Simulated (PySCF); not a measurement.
C2H3O3, charge -1, singlet, at a GFN2-xTB geometry (a state made from the parent by changing its charge) (in this run its highest filled SCF level lies above zero, so its values depend strongly on the basis, on diffuse functions most of all); CASSCF(10,8)/STO-3G in PySCF.

This input is right and runs as meant.

PySCF was given this input:
```python
from pyscf import gto, scf, mcscf
import numpy

mol = gto.M(
    atom='''
C    -1.766407   -0.103226   -0.028881
O    -0.540901   -0.739508   -0.170866
C     0.668092    0.097220    0.024239
O     1.685307   -0.554349   -0.121865
O     0.465860    1.271913    0.292498
H    -1.600822    0.954895    0.213792
H    -2.348301   -0.570985    0.778870
H    -2.343119   -0.172321   -0.962953
''',
    basis='sto-3g',
    charge=-1,
    spin=0,
    verbose=3,
)

mf = scf.RHF(mol)
mf.kernel()
mc = mcscf.CASSCF(mf, 8, 10)
mc.fix_spin_(ss=0.0)
mc.kernel()
occ = numpy.linalg.eigvalsh(mc.fcisolver.make_rdm1(mc.ci, mc.ncas, mc.nelecas))[::-1]
ss = mc.fcisolver.spin_square(mc.ci, mc.ncas, mc.nelecas)[0]
print('natural occupations', occ.round(4), ' <S^2>', round(ss, 4))
```

It converges to -298.02945 Eh.

Edit:
```diff
 mf.kernel()
-mc = mcscf.CASSCF(mf, 8, 10)
+mc = mcscf.CASSCF(mf, 29, 10)
 mc.fix_spin_(ss=0.0)
```

Problem. What happens when this is run?

Solution. The active space reaches past the basis. The run stops with an error: `AssertionError`.

Edit:
```diff
 mf.kernel()
-mc = mcscf.CASSCF(mf, 8, 10)
+mc = mcscf.CASSCF(mf, 8, 11)
 mc.fix_spin_(ss=0.0)
```

Problem. Predict the outcome of the edited job.

Solution. The active electrons leave an odd number for the core. The run stops with an error: `AssertionError`.

Edit:
```diff
 mf.kernel()
-mc = mcscf.CASSCF(mf, 8, 10)
+mc = mcscf.CASSCF(mf, 10, 8)
 mc.fix_spin_(ss=0.0)
```

Problem. Predict the outcome of the edited job.

Solution. The numbers of orbitals and electrons are swapped; PySCF takes orbitals first. The run doesn't converge: `natural occupations [1.9811e+00 1.9771e+00 1.9755e+00 1.9281e+00 9.3000e-02 2.5400e-02`.
